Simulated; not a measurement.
Consider the formal exchange of groups at the Si–C bond: `C[SiH2]/C(Cl)=C\F` + `CCC=S` → `C[SiH2]CC=S` + `C/C(Cl)=C/F`.

Program: an electronic-structure code. Geometries: PBE0-D4/def2-TZVP. ΔE: electronic, gas phase. CCSD(T)/CBS adds triple-zeta CCSD(T) − MP2 to the extrapolated MP2 energy (def2 sets, frozen cores). This one scheme is used for every species. Double bonds are as drawn, so ΔE can hold a change between cis and trans. DFT in def2-TZVPP. B3LYP here is the variant with VWN-RPA as its local correlation; programs differ in this. One conformer a species, not always the lowest.

```tsv
level	ΔE (kcal/mol)
PBE-D4	-4.7
PBE0-D4	-4.5
B3LYP-D4	-3.7
B2PLYP	-3.2
PBE	-4.4
PBE0	-4.3
CCSD/def2-TZVPP	-2.7
MP2/CBS(def2)	-3.8
```

**Question.** What does CCSD(T)/CBS give? (Best estimate.)

**Answer.** The program gave: -3.0 kcal/mol. The listed levels differ from it by -1.7, -1.5, -0.7, -0.2, -1.4, -1.3, 0.3, -0.8 kcal/mol.

Largest T1 diagnostic among the species: 0.015.

In def2-TZVPP, CCSD(T) changes the Hartree–Fock value by −1.1 kcal/mol (the triples alone add −0.1 kcal/mol) and MP2 changes it by −1.9 kcal/mol.

CCSD(T)/CBS has its own doubt, a few kJ/mol and more with outer-core shells, so smaller differences from it don't rank the levels.

Wall times of runs on species here: PBE0-D4/def2-TZVP vibrational analysis (2 runs), 2.3 to 3.1 min each. They ran on 2 to 4 threads of AMD EPYC 7B13 or Arm Neoverse V2. Shared hosts; development build.
